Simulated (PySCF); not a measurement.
Heteroatom series: benzo-fused heterole. All species are isolated molecules in the gas phase. Strings in code marks are SMILES.

The numbers are results of PySCF 2.14.0 with PBE-D3(BJ)/def2-TZVP // PBE0-D3(BJ)/def2-SVP, not measurements. Excitations are Tamm–Dancoff values on a coarser integration grid. The basis has no diffuse functions, so Rydberg states are missing or too high.

A: E = [NH] (`c1ccc2[nH]ccc2c1`)
B: E = [SnH2] (`[CH]1=Cc2cccc[c]2[SnH2]1`)
C: E = C (`C1=Cc2ccccc2C1`)

### Question
Which member has the highest brightest of the four lowest singlets (TDA)?

### Answer
C (5.37 eV); next is A (4.56 eV).
